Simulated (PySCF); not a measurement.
**Steps of a relaxation of [Pr(CO)]3+**

[Pr(CO)]3+ (singlet in the valence; each metal's 4f electrons, 2 of them, lie in its core potential, out of spins and levels). PySCF 2.14.0, RKS PBE0, Pr lcecp-1-SVP with ECP48, C def2-SVP, O def2-SVP; non-relativistic Hamiltonian with scalar-relativistic core potentials where named; density fitting; no spin-orbit coupling. Origin of the start: template. Columns: position (Å) and force (eV/Å). Energies are counted from the last step; some of the 7 steps are shown. Forces carry noise of the integration grid, about 0.01 to 0.03 eV/Å.

Run from Python with OMP_NUM_THREADS=2. Where DIIS fails, smearing, a level shift and second-order steps follow.
It took 7.9 s on 2 threads of Arm Neoverse V1, with other jobs on the host, from the converged density of the start.

```xyz
3
step 0  E = 0.319 eV
Pr    0.0000    0.0000   -0.5138     0.00    0.00   -2.06
C     0.0000    0.0000    1.9288     0.00    0.00    6.91
O     0.0000    0.0000    3.0789     0.00    0.00   -4.85
```

```xyz
3
step 2  E = 0.041 eV
Pr    0.0000    0.0000   -0.5892     0.00    0.00   -0.76
C     0.0000    0.0000    1.9850     0.00    0.00    1.00
O     0.0000    0.0000    3.0981     0.00    0.00   -0.24
```

```xyz
3
step 4  E = 0.000 eV
Pr    0.0000    0.0000   -0.6575     0.00    0.00   -0.07
C     0.0000    0.0000    2.0199     0.00    0.00    0.09
O     0.0000    0.0000    3.1315     0.00    0.00   -0.02
```

**Question.** Where does the relaxation end?

**Answer.** It converges at step 6 in C∞v:
```xyz
3
step 6  E = 0
Pr    0.0000    0.0000   -0.6657
C     0.0000    0.0000    2.0241
O     0.0000    0.0000    3.1356
```

**Question.** How did the contacts change?

**Answer.** 
| contact | start (Å) | end (Å) |
| --- | --- | --- |
| Pr1–C2 (CO) | 2.443 | 2.690 |


An lcecp potential fixes the number of 4f electrons, so in runs with it no electron can move into or out of that shell.
